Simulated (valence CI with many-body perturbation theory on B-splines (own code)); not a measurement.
# E1 line list for Fr81+

Method: relativistic CI+MBPT: four valence electrons over a frozen Dirac-Fock core [He], radial functions for each j: 11 s, 11 p, 10 d, 8 f, 5 g, 2 h, with the one-electron correlation potential Σ1, the two-electron term Σ2, the three-electron term Σ3, Breit, model QED; selected CI, second order for the rest, scaled by the run's own slope (own B-spline code, finite nucleus).

The last digits are not significant, and no measured levels were compared; by estimate large intervals hold to a few tenths of a per cent, small ones and those within an open d or f shell to about a per cent. Among the levels kept, up to 1100 cm⁻¹ of a level comes from second order outside the variational space, and about a tenth of that is noise between levels of different J, which matters for small intervals.

Lines 201 to 250 of 581 in falling wavelength, among levels below 22346 eV, chosen from the strongest by gf and those to the six lowest levels. Wavelengths and rates use the calculated energies. Electric multipoles are in the length gauge, E1 and E2 with the static RPA response of the core. Weak lines are less certain than strong ones. Lines between different terms over intervals too small for the method are left out, as are lines whose strength nearly cancels. The highest levels of a list are the least certain.

Levels are named by their leading jj configuration (3d3/2^4 stands for four electrons in 3d with j = 3/2), which in mixed levels can hold well under half, so a name can repeat and another be missing. Letters in brackets count levels of one name in rising energy.

```
λ vac (Å)                           Upper                   Lower   A (s⁻¹)  S (a.u.)
    3.532       (2p1/2^2 2p3/2 3d5/2) J=4  (2s 2p1/2^2 3d5/2) J=3  4.12e+13  8.06e-03
    3.530  (2s 2p1/2 2p3/2 3d3/2) J=2 [c]  (2s^2 2p1/2 3d3/2) J=2  6.30e+13  6.84e-03
    3.527  (2s 2p1/2 2p3/2 3d3/2) J=2 [d]  (2s^2 2p1/2 3d3/2) J=1  5.75e+13  6.22e-03
    3.527  (2s 2p1/2 2p3/2 3d3/2) J=1 [d]  (2s^2 2p1/2 3d3/2) J=1  5.60e+13  3.64e-03
    3.526      (2s 2p1/2 2p3/2 3p1/2) J=0  (2s^2 2p1/2 3p1/2) J=1  6.85e+13  1.48e-03
    3.526  (2s 2p1/2 2p3/2 3p1/2) J=1 [b]  (2s^2 2p1/2 3p1/2) J=1  6.67e+13  4.33e-03
    3.526  (2s 2p1/2 2p3/2 3d3/2) J=3 [c]  (2s^2 2p1/2 3d3/2) J=2  5.51e+13  8.35e-03
    3.526       (2p1/2^2 2p3/2 3d3/2) J=2  (2s 2p1/2^2 3d3/2) J=2  2.43e+13  2.63e-03
    3.526         (2s 2p1/2 2p3/2 3s) J=0     (2s^2 2p1/2 3s) J=1  6.81e+13  1.47e-03
    3.525     (2s 2p1/2 2p3/2 3s) J=1 [b]     (2s^2 2p1/2 3s) J=1  5.14e+13  3.34e-03
    3.525             (2p1/2 2p3/2^3) J=1  (2s 2p1/2 2p3/2^2) J=0  1.59e+13  1.03e-03
    3.524  (2s 2p1/2 2p3/2 3p1/2) J=2 [c]  (2s^2 2p1/2 3p1/2) J=1  6.14e+13  6.63e-03
    3.523  (2s 2p1/2 2p3/2 3p1/2) J=1 [c]  (2s^2 2p1/2 3p1/2) J=0  6.45e+13  4.18e-03
    3.522  (2s 2p1/2 2p3/2 3d5/2) J=2 [c]  (2s^2 2p1/2 3d5/2) J=3  9.67e+12  1.04e-03
    3.522  (2s 2p1/2 2p3/2 3d5/2) J=3 [d]  (2s^2 2p1/2 3d5/2) J=3  6.13e+13  9.24e-03
    3.522     (2s 2p1/2 2p3/2 3s) J=1 [b]     (2s^2 2p1/2 3s) J=0  1.35e+13  8.73e-04
    3.520  (2s 2p1/2 2p3/2 3p3/2) J=0 [b]  (2s^2 2p1/2 3p3/2) J=1  6.69e+13  1.44e-03
    3.520       (2p1/2^2 2p3/2 3d3/2) J=2  (2s 2p1/2^2 3d3/2) J=1  2.20e+13  2.36e-03
    3.519  (2s 2p1/2 2p3/2 3d3/2) J=1 [c]  (2s^2 2p1/2 3d3/2) J=2  6.01e+13  3.88e-03
    3.518       (2p1/2^2 2p3/2 3p1/2) J=1  (2s 2p1/2^2 3p1/2) J=0  3.20e+13  2.06e-03
    3.518       (2p1/2^2 2p3/2 3d5/2) J=3  (2s 2p1/2^2 3d5/2) J=2  1.89e+13  2.84e-03
    3.517       (2p1/2^2 2p3/2 3d3/2) J=3  (2s 2p1/2^2 3d3/2) J=2  4.15e+13  6.23e-03
    3.516       (2p1/2^2 2p3/2 3p1/2) J=1  (2s 2p1/2^2 3p1/2) J=1  1.62e+13  1.04e-03
    3.516  (2s 2p1/2 2p3/2 3d5/2) J=2 [c]  (2s^2 2p1/2 3d5/2) J=2  5.14e+13  5.52e-03
    3.516  (2s 2p1/2 2p3/2 3d5/2) J=2 [d]  (2s^2 2p1/2 3d5/2) J=3  5.71e+13  6.12e-03
    3.516       (2p1/2^2 2p3/2 3d5/2) J=2  (2s 2p1/2^2 3d5/2) J=3  1.10e+13  1.18e-03
    3.516       (2p1/2^2 2p3/2 3p1/2) J=2  (2s 2p1/2^2 3p1/2) J=1  4.73e+13  5.07e-03
    3.515  (2s 2p1/2 2p3/2 3p3/2) J=2 [d]  (2s^2 2p1/2 3p3/2) J=2  5.73e+13  6.14e-03
    3.515  (2s 2p1/2 2p3/2 3d3/2) J=0 [b]  (2s^2 2p1/2 3d3/2) J=1  6.64e+13  1.42e-03
    3.515     (2s 2p1/2 2p3/2 3s) J=1 [c]     (2s^2 2p1/2 3s) J=1  1.50e+13  9.66e-04
    3.514  (2s 2p1/2 2p3/2 3d5/2) J=1 [c]  (2s^2 2p1/2 3d5/2) J=2  6.08e+13  3.91e-03
    3.514  (2s 2p1/2 2p3/2 3p3/2) J=1 [c]  (2s^2 2p1/2 3p3/2) J=1  4.39e+13  2.82e-03
    3.513     (2s 2p1/2 2p3/2 3s) J=2 [c]     (2s^2 2p1/2 3s) J=1  5.96e+13  6.38e-03
    3.513  (2s 2p1/2 2p3/2 3p3/2) J=1 [c]  (2s^2 2p1/2 3p3/2) J=2  1.91e+13  1.22e-03
    3.512         (2s 2p3/2^2 3s) J=1 [b]     (2s^2 2p3/2 3s) J=1  8.55e+13  5.48e-03
    3.511     (2s 2p1/2 2p3/2 3s) J=1 [c]     (2s^2 2p1/2 3s) J=0  4.79e+13  3.07e-03
    3.510  (2s 2p1/2 2p3/2 3d5/2) J=2 [d]  (2s^2 2p1/2 3d5/2) J=2  7.80e+12  8.32e-04
    3.509         (2s 2p3/2^2 3s) J=1 [a]     (2s^2 2p3/2 3s) J=2  4.55e+13  2.91e-03
    3.508      (2s 2p3/2^2 3p1/2) J=1 [a]  (2s^2 2p3/2 3p1/2) J=2  2.09e+13  1.33e-03
    3.508          (2s 2p1/2 2p3/2^2) J=0  (2s^2 2p1/2 2p3/2) J=1  5.07e+13  1.08e-03
    3.508      (2s 2p3/2^2 3p1/2) J=1 [b]  (2s^2 2p3/2 3p1/2) J=2  3.93e+13  2.51e-03
    3.507      (2s 2p3/2^2 3p1/2) J=1 [a]  (2s^2 2p3/2 3p1/2) J=1  7.80e+13  4.98e-03
    3.507      (2s 2p3/2^2 3p1/2) J=1 [b]  (2s^2 2p3/2 3p1/2) J=1  1.24e+13  7.93e-04
    3.507      (2s 2p3/2^2 3p1/2) J=2 [b]  (2s^2 2p3/2 3p1/2) J=2  8.84e+13  9.40e-03
    3.506  (2s 2p1/2 2p3/2 3p3/2) J=1 [d]  (2s^2 2p1/2 3p3/2) J=1  1.75e+13  1.12e-03
    3.506          (2s 2p3/2^2 3p1/2) J=0  (2s^2 2p3/2 3p1/2) J=1  5.06e+13  1.08e-03
    3.506      (2s 2p3/2^2 3p1/2) J=2 [b]  (2s^2 2p3/2 3p1/2) J=1  9.59e+12  1.02e-03
    3.505       (2p1/2^2 2p3/2 3d3/2) J=1  (2s 2p1/2^2 3d3/2) J=1  4.07e+13  2.59e-03
    3.505  (2s 2p1/2 2p3/2 3p3/2) J=1 [d]  (2s^2 2p1/2 3p3/2) J=2  4.22e+13  2.69e-03
    3.505         (2s 2p3/2^2 3s) J=2 [b]     (2s^2 2p3/2 3s) J=1  1.31e+13  1.39e-03
```

Cost: the calculation behind this needed 1.8 min on one thread of Arm Neoverse V1. The host was shared with other jobs, which can slow a run.
